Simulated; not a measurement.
The numbers below are computed, except where a source is named.
Coulomb parameter of the 6d shell of the hassium ion Hs+ in the model configuration [Rn] 5f14 6d4 7s2 7p1, as a second difference U = [E(n + 1) + E(n - 1) - 2 E(n)] / (1)^2 with all orbitals relaxed. "Bare": the charge of the atom changes with n. "Screened": the 7p shell takes up the change at fixed total charge, which measures U(6d,6d) + U(7p,7p) - 2 U(6d,7p). Level of theory: Dirac Kohn-Sham, PBE, spin-unpolarised, spherical densities, point nucleus; open shells are shared between the two j in proportion to 2j + 1 (a radial shooting solver on a logarithmic mesh with Libxc functionals). Estimate both.

Answer. U(bare) = 9.677 eV, U(screened by 7p) = 1.511 eV, against the Slater integral F0(6d,6d) = 12.623 eV with frozen orbitals.

Time and hardware: 5 timed runs behind this needed 0.31 to 0.34 s of wall time each (median 0.33 s), on one thread (processor not recorded).
